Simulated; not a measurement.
CH9N4Nb⁻, that is Nb(NMe)(NH2)3 with one electron more. Charge -1, multiplicity 2. Geometry PBE0-D4/def2-SVP, that of the neutral singlet.

```xyz
15

Nb   -0.3367    0.4770   -0.1971
N     0.6208   -0.8789    0.3630
C     1.3946   -1.9754    0.8161
H     2.4391   -1.6773    1.0240
H     0.9834   -2.4052    1.7484
H     1.4273   -2.7873    0.0659
N     0.8704    1.6870   -1.2245
H     1.7971    1.4661   -1.5767
H     0.7230    2.6911   -1.3019
N    -1.0830    1.3952    1.4081
H    -1.9590    1.9133    1.4002
H    -0.7857    1.2734    2.3717
N    -1.7901   -0.2457   -1.3556
H    -2.2134    0.2808   -2.1169
H    -2.0878   -1.2143   -1.4250
```

In the def2 sets Nb takes a core potential; there is no spin–orbit coupling. At HF/def2-TZVPD, PBE-D4/def2-TZVPD, PBE0-D4/def2-TZVPD the highest occupied level of the charge -1 doublet lies above zero (up to 1.98 eV). By energy differences it is unbound by 0.56 eV (vertical, against the charge 0 singlet, at PBE-D4/def2-TZVPD) and held by the finite basis.

Problem. Estimate the α-spin orbital energies around the gap (eV) with HF/def2-TZVPD, PBE-D4/def2-TZVPD, PBE0-D4/def2-TZVPD.

Solution. 
```
orbital  HF/def2-TZVPD  PBE-D4/def2-TZVPD  PBE0-D4/def2-TZVPD
 HOMO−5          -7.60              -2.77               -4.17
 HOMO−4          -7.60              -2.77               -4.17
 HOMO−3          -6.47              -2.02               -3.32
 HOMO−2          -6.47              -2.02               -3.32
 HOMO−1          -6.25              -1.70               -2.98
   HOMO           1.13               1.98                1.77
   LUMO           4.18               2.37                2.79
 LUMO+1           4.71               2.67                3.22
 LUMO+2           4.71               2.67                3.23
 LUMO+3           5.48               2.83                3.56
 LUMO+4           6.29               2.84                3.56
 LUMO+5           6.29               3.40                3.95
 β HOMO          -6.26              -1.67               -2.96
 β LUMO           4.21               2.29                2.83
```

Time and hardware: 3 timed runs behind this (inputs of 15 atoms) took 14 to 16 s of wall time each, on one NVIDIA H100 GPU, with 2 threads of AMD EPYC 7R13. For example: PBE-D4/def2-TZVPD single point, 14 s; PBE0-D4/def2-TZVPD single point, 16 s. Launch command: `dft run in.yaml --threads 2 --pin off --events-out ev --progress --plain --max-ram 32768MiB --backend cuda --devices 0, --max-vram 18GiB`. This isn't a like-for-like benchmark. The hosts and some GPUs were shared, so the times are rough. The program was a development build.
